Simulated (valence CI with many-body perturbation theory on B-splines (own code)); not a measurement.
# Level structure of At³⁵⁺

Level of theory: valence CI with perturbative core correlation (CI+MBPT): four valence electrons over a frozen Dirac-Fock core [Kr] 4d10, radial functions for each j: 8 s, 8 p, 9 d, 9 f, 6 g, 3 h, 2 i, with the one-electron correlation potential Σ1, the two-electron term Σ2, the three-electron term Σ3, Breit, model QED; selected CI, second order for the rest (own B-spline code, finite nucleus).

The last digits are not significant, and no measured levels were compared; by estimate large intervals hold to a few tenths of a per cent, small ones and those within an open d or f shell to about a per cent. Core correlation moves these levels by up to 6200 cm⁻¹, and in measured spectra 5 to 20 % of such shifts remained as error; rates that hang on mixing are uncertain with them. Only levels of the ground parity were solved; by the run's estimate the other parity begins above the list, which can be wrong where configurations are misplaced.

Levels 1 to 45 of 64, with energies above the lowest level, (4f5/2^4) J=4. "Leading %" is the weight of the configuration and term that name the level; weights of strongly mixed levels are sums over their largest components and can fall short. In the jj column 3d3/2^4 stands for four electrons in 3d with j = 3/2. Lifetimes count E1, E2, E3, M1 and M2 decay at the calculated energies, and are blank where another channel may lead or the interval is too uncertain; long ones can be off by a factor of two.

| No. | Configuration | Term | J | E (eV) | Leading % | Second component | Leading jj | Lifetime |
| --- | --- | --- | --- | --- | --- | --- | --- | --- |
| 1 | 4f4 | 5I | 4 | 0.000 | 59 | 30 % 4f4 3H | 4f5/2^4 (82 %) |  |
| 2 | 4f4 | 3F | 2 | 5.183 | 32 | 19 % 4f4 3D | 4f5/2^4 (94 %) | 30.8 s |
| 3 | 4f4 | 5I | 5 | 5.836 | 81 | 16 % 4f4 3H | 4f5/2^3 4f7/2 (89 %) | 211 μs |
| 4 | 4f4 | 5I | 6 | 9.155 | 60 | 27 % 4f4 3K | 4f5/2^3 4f7/2 (68 %) | 1.19 ms |
| 5 | 4f4 | 3G | 4 | 9.435 | 25 | 24 % 4f4 5I | 4f5/2^3 4f7/2 (79 %) | 182 μs |
| 6 | 4f4 | 5F | 1 | 9.916 | 68 | 28 % 4f4 3D | 4f5/2^3 4f7/2 (95 %) | 654 μs |
| 7 | 4f4 | 3K | 7 | 10.652 | 37 | 28 % 4f4 5I | 4f5/2^3 4f7/2 (80 %) | 20.2 ms |
| 8 | 4f4 | 5F | 3 | 11.241 | 40 | 35 % 4f4 3G | 4f5/2^3 4f7/2 (94 %) | 491 μs |
| 9 | 4f4 | 5G | 2 | 11.589 | 46 | 16 % 4f4 5F | 4f5/2^3 4f7/2 (94 %) | 514 μs |
| 10 | 4f4 | 3K | 8 | 11.615 | 30 | 22 % 4f4 3M | 4f5/2^3 4f7/2 (87 %) | 150 ms |
| 11 | 4f4 | 5G | 3 | 12.105 | 48 | 21 % 4f4 3F | 4f5/2^3 4f7/2 (96 %) | 194 μs |
| 12 | 4f4 | 5S | 2 | 12.605 | 34 | 29 % 4f4 3P | 4f5/2^3 4f7/2 (84 %) | 980 μs |
| 13 | 4f4 | 3P | 0 | 14.333 | 50 | 43 % 4f4 5D | 4f5/2^4 (88 %) | 246 ms |
| 14 | 4f4 | 3G | 5 | 14.339 | 29 | 15 % 4f4 3H | 4f5/2^3 4f7/2 (77 %) | 482 μs |
| 15 | 4f4 | 3K | 6 | 15.198 | 55 | 33 % 4f4 5I | 4f5/2^2 4f7/2^2 (77 %) | 91.5 μs |
| 16 | 4f4 | 5F | 4 | 16.181 | 49 | 15 % 4f4 3F | 4f5/2^2 4f7/2^2 (48 %) | 329 μs |
| 17 | 4f4 | 5I | 7 | 16.543 | 50 | 44 % 4f4 3L | 4f5/2^2 4f7/2^2 (68 %) | 159 μs |
| 18 | 4f4 | 5I | 8 | 17.676 | 41 | 40 % 4f4 3M | 4f5/2^2 4f7/2^2 (73 %) | 218 μs |
| 19 | 4f4 | 5G | 4 | 18.678 | 50 | 25 % 4f4 3H | 4f5/2^2 4f7/2^2 (85 %) | 78.9 μs |
| 20 | 4f4 | 5F | 2 | 19.137 | 41 | 25 % 4f4 1D | 4f5/2^2 4f7/2^2 (88 %) | 104 μs |
| 21 | 4f4 | 5D | 1 | 19.219 | 74 | 24 % 4f4 3P | 4f5/2^3 4f7/2 (89 %) | 351 μs |
| 22 | 4f4 | 3G | 3 | 19.384 | 47 | 24 % 4f4 5G | 4f5/2^2 4f7/2^2 (95 %) | 108 μs |
| 23 | 4f4 | 3F | 4 | 19.488 | 29 | 20 % 4f4 3H | 4f5/2^3 4f7/2 (68 %) | 290 μs |
| 24 | 4f4 | 5G | 5 | 19.634 | 32 | 18 % 4f4 3H | 4f5/2^2 4f7/2^2 (62 %) | 160 μs |
| 25 | 4f4 | 5F | 5 | 19.955 | 38 | 33 % 4f4 3I | 4f5/2^2 4f7/2^2 (66 %) | 204 μs |
| 26 | 4f4 | 3F | 2 | 19.972 | 31 | 25 % 4f4 5S | 4f5/2^2 4f7/2^2 (80 %) | 139 μs |
| 27 | 4f4 | 3P | 1 | 20.321 | 64 | 19 % 4f4 5F | 4f5/2^2 4f7/2^2 (91 %) | 143 μs |
| 28 | 4f4 | 5G | 6 | 20.702 | 36 | 35 % 4f4 3H | 4f5/2^3 4f7/2 (57 %) | 668 μs |
| 29 | 4f4 | 5D | 3 | 20.897 | 30 | 26 % 4f4 3D | 4f5/2^2 4f7/2^2 (69 %) | 364 μs |
| 30 | 4f4 | 3M | 9 | 21.212 | 68 | 32 % 4f4 3L | 4f5/2^2 4f7/2^2 (99 %) | 221 μs |
| 31 | 4f4 | 3L | 8 | 21.253 | 65 | 31 % 4f4 1L | 4f5/2^2 4f7/2^2 (95 %) | 366 μs |
| 32 | 4f4 | 3P | 0 | 21.833 | 92 | 7 % 4f4 5D | 4f5/2^2 4f7/2^2 (97 %) | 450 μs |
| 33 | 4f4 | 3H | 5 | 21.843 | 49 | 28 % 4f4 5G | 4f5/2^2 4f7/2^2 (73 %) | 196 μs |
| 34 | 4f4 | 3F | 4 | 21.875 | 49 | 17 % 4f4 1G | 4f5/2^2 4f7/2^2 (80 %) | 174 μs |
| 35 | 4f4 | 3F | 2 | 22.248 | 31 | 21 % 4f4 5G | 4f5/2^2 4f7/2^2 (86 %) | 86.8 μs |
| 36 | 4f4 | 3I | 6 | 22.558 | 58 | 31 % 4f4 3H | 4f5/2^2 4f7/2^2 (90 %) | 285 μs |
| 37 | 4f4 | 5D | 2 | 22.787 | 44 | 19 % 4f4 3F | 4f5/2^2 4f7/2^2 (61 %) | 224 μs |
| 38 | 4f4 | 3I | 7 | 23.635 | 53 | 28 % 4f4 1K | 4f5/2^2 4f7/2^2 (88 %) | 227 μs |
| 39 | 4f4 | 3H | 6 | 24.536 | 50 | 28 % 4f4 1I | 4f5/2^2 4f7/2^2 (62 %) | 200 μs |
| 40 | 4f4 | 3F | 3 | 24.594 | 33 | 28 % 4f4 3D | 4f5/2^2 4f7/2^2 (62 %) | 346 μs |
| 41 | 4f4 | 3K | 7 | 24.713 | 62 | 18 % 4f4 5I | 4f5/2 4f7/2^3 (82 %) | 63.2 μs |
| 42 | 4f4 | 3M | 10 | 24.927 | 66 | 34 % 4f4 1N | 4f5/2^2 4f7/2^2 (86 %) | 3.38 ms |
| 43 | 4f4 | 3H | 4 | 25.467 | 27 | 25 % 4f4 3G | 4f5/2^2 4f7/2^2 (72 %) | 130 μs |
| 44 | 4f4 | 5I | 8 | 25.662 | 35 | 29 % 4f4 3M | 4f5/2 4f7/2^3 (70 %) | 84.4 μs |
| 45 | 4f4 | 3K | 6 | 25.979 | 44 | 36 % 4f4 5G | 4f5/2^2 4f7/2^2 (61 %) | 233 μs |

Where two levels of one J and parity lie close, their mixing, g and order are uncertain.

The ionisation energy to 4f3 4I°_9/2 of the next ion comes out as 1433.6 eV (NIST: 1450 ± 70 eV (theoretical)). All 64 levels together are meant to be complete up to 31.244 eV.

Run time: the run behind this needed 8.2 min on one thread of AMD EPYC 7571. The host was shared with other jobs.
